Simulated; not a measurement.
`O[SiH](F)O[SiH2]F` + `[NH2][GeH3]` → `O[SiH](F)[NH][GeH3]` + `O[SiH2]F`  (ligand exchange at the Si–O bond)

Program: an electronic-structure code. Geometries: PBE0-D4/def2-TZVP. ΔE: electronic, gas phase. CCSD(T)/CBS adds triple-zeta CCSD(T) − MP2 to the extrapolated MP2 energy (def2 sets, frozen cores). Functionals use def2-TZVPP. For Ge outer-core shells are correlated without core-valence functions, which leaves a few kJ/mol of doubt a bond. Scalar relativity is left out up to krypton. One conformer a species, not always the lowest.

`O[SiH](F)O[SiH2]F`:

Cartesian coordinates in Å:
```
O 2.112 -1.362 -0.337
Si 0.625 -0.898 -0.776
F 0.686 0.022 -2.073
O -0.077 -0.017 0.391
Si -1.192 1.053 0.882
F -2.637 0.540 0.452
H 2.752 -0.713 -0.041
H -0.143 -2.107 -1.084
H -0.971 2.361 0.231
H -1.154 1.122 2.356
```

`[NH2][GeH3]`:

Cartesian coordinates in Å:
```
N 0.859 -0.364 0.692
Ge -0.472 0.377 -0.344
H 0.522 -1.043 1.361
H 1.598 -0.796 0.153
H 0.200 1.412 -1.259
H -1.244 -0.637 -1.221
H -1.463 1.052 0.618
```

`O[SiH](F)[NH][GeH3]`:

Z-matrix (Å, degrees):
```
Si
F 1 1.597
N 1 1.698 2 106.8
O 1 1.631 2 112.3 3 120.6
H 1 1.473 2 106.5 3 -125.2
Ge 3 1.845 1 127.1 2 155.9
H 3 1.009 1 117.9 2 -32.2
H 4 0.959 1 118.1 2 -65.4
H 6 1.539 3 109.8 1 -70.6
H 6 1.537 3 110.1 1 49.7
H 6 1.535 3 106.5 1 170.0
```

`O[SiH2]F`:

```xyz
6

O    -1.178   -0.397   -0.275
Si    0.249    0.259    0.162
F     1.156    0.555   -1.118
H    -1.197   -1.300   -0.595
H    -0.066    1.545    0.810
H     1.036   -0.662    1.015
```

CCSD(T)/CBS gives +49.5 kJ/mol.

(1) Another level gave +63.6 kJ/mol. Which?
A. revPBE-D4/def2-TZVPP
B. HF/def2-TZVPP
C. BHLYP-D4/def2-TZVPP
D. CCSD(T)/def2-TZVPP

(2) What do rigid-rotor, harmonic-oscillator terms from PBE0-D4/def2-TZVP frequencies (298.15 K, 1 bar) make of the CCSD(T)/CBS value? (Best estimate.)

Largest T1 diagnostic among the species: 0.012.

Results:

(1) B. HF/def2-TZVPP 63.6, CCSD(T)/def2-TZVPP 49.0, BHLYP-D4 55.1, revPBE-D4 42.9 kJ/mol.

(2) The program gave: ΔZPE = -1.3 kJ/mol, ΔH = +47.8 kJ/mol, ΔS = -7 J/(mol·K), ΔG = +50.0 kJ/mol. Modes under 50 cm⁻¹ make the entropy rough.

At CCSD(T), def2-SVP lies −4.0 kJ/mol from the extrapolated value and def2-TZVPP −0.4 kJ/mol. Leaving LDA and LC-ωPBE aside and taking each functional with its dispersion term where it has one, the values spread over 12.2 kJ/mol, from revPBE-D4 to BHLYP-D4. LDA lies −3.9 kJ/mol from PBE without D4. From BLYP to BHLYP (50 % exact exchange), in def2-TZVPP and without D4, ΔE moves by +4.0 kJ/mol.

Wall times of runs on species here (6 to 11 atoms): revPBE-D4/def2-TZVPP single point (4 runs), 1.1 to 3.3 s each on 2 to 4 threads; CCSD(T)/def2-SVP single point (4 runs), 0.85 to 6.5 s each on 2 to 4 threads, plus one NVIDIA H100 GPU for one of the runs; PBE0-D4/def2-TZVPP single point (4 runs), 1.4 to 6 s each on 2 to 4 threads; LC-wPBE/def2-TZVPP single point (2 runs), 2.2 to 4.2 s each on 2 to 4 threads; CCSD(T)/def2-TZVPP single point (4 runs), 7.5 s to 3.3 min each on 2 to 4 threads, plus one NVIDIA H100 GPU for one of the runs; PBE0-D4/def2-TZVP vibrational analysis (4 runs), 38 s to 2.1 min each on 2 to 4 threads, plus one NVIDIA H100 GPU for one of the runs. They ran on AMD EPYC 7B13 or AMD EPYC 7R13 (where recorded). Some hosts and some GPUs were shared, and the program was a development build.
